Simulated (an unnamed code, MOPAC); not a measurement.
System: CClF, charge 0, multiplicity 1. SMILES: Cl[C]F
Structure (B3LYP-D3(BJ)/def2-TZVP (unnamed code) minimum search):
```
C
F 1 1.2975
Cl 1 1.7557 2 106.70
```

Wanted: vertical electron affinity to the doublet, in eV. Conventions: each state is the SCF solution reached for its charge and spin; PM7 with its own dispersion and hydrogen-bond terms; spin-orbit terms left out; non-relativistic; six Cartesian d functions in 6-31G* and its kin unless marked 5d; no dispersion term unless named; UHF or UKS for open shells. First-principles rows: single points at B3LYP-D3(BJ) geometries (unnamed code). Semi-empirical rows: differences of heats of formation at the shared geometry for vertical values. Sets without +, aug- or the D of def2-TZVPD hold no diffuse functions, which anions need. The Hartree-Fock reference of F[C]Cl is unstable towards a lower, spin-broken solution.

```json
[
 {"species": "charge -1, doublet", "coefficient": "-1", "E at HF/6-31G* (unnamed code), Eh": "-596.67335", "E at wB97X-V/def2-TZVPD (unnamed code), Eh": "-598.02677", "heat of formation at PM7 (MOPAC), kcal/mol": "-37.57"},
 {"species": "charge 0, singlet", "coefficient": "+1", "E at HF/6-31G* (unnamed code), Eh": "-596.68135", "E at wB97X-V/def2-TZVPD (unnamed code), Eh": "-598.00397", "heat of formation at PM7 (MOPAC), kcal/mol": "-13.87"}
]
```

 1 Eh = 27.2114 eV and 1 eV = 23.0605 kcal/mol.

**Question.** Compute it at each level from the table.

**Answer.** 
- HF/6-31G*: the sum of coefficient times E is -0.00800 Eh, or -0.218 eV. Result: -0.22 eV.
- wB97X-V/def2-TZVPD: the sum of coefficient times E is 0.02280 Eh, or 0.620 eV. Result: 0.62 eV.
- PM7: the sum of coefficient times heat of formation is 23.70 kcal/mol, or 1.03 eV.
